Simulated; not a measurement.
Input (RPA@PBE/cc-pVTZ):

Input:
```yaml
crystal:
  periodic: [false, false, false]
  atoms:
    - {symbol: As, position_ang: [-0.00000000, -0.00000000, -1.10258261]}
    - {symbol: As, position_ang: [0.00000000, 0.00000000, 1.10258261]}
basis:
  gaussian:
    orbitals: cc-pVTZ
hamiltonian:
  xc: pbe
total_charge: -1
magnetization: {spin_polarized: true, initial_magnetization: 1}
correlation: {method: rpa, electrons: outside_noble_gas}
```

End of the output:

```
WARN dft: RAYON_NUM_THREADS=1 ignored (pool sized by the plan → 1); use --threads N
Functional definition: PBE
integrals: 0.05 GiB planned
576 factors; integrals over basis functions are off by at most 1.0e-3 eV
mean field: 0.23 GiB planned
mean field evaluation 1: about -121667.1252 eV, gradient 1.8e1 eV
mean field evaluation 2: about -121667.1275 eV, gradient 1.8e1 eV
mean field evaluation 4: about -121667.6687 eV, gradient 2.3e0 eV
mean field evaluation 8: about -121667.6995 eV, gradient 1.0e0 eV
mean field evaluation 16: about -121667.7087 eV, gradient 9.4e-5 eV
mean field evaluation 32: about -121667.7087 eV, gradient 1.3e-6 eV
mean field -121667.70868033 eV, -4471.2058246671 hartree, gradient 1.2e-6 eV, S^2 0.752140; 5 other end points of the search recorded, 0 dependent functions left out
28 core orbitals not correlated
reference -121593.28983553 eV, -4468.4709825635 hartree; 6, 5 occupied and 52, 53 virtual orbitals, 576 factors
Total energy: -121605.15637763 eV, -4468.9070699424 hartree
```
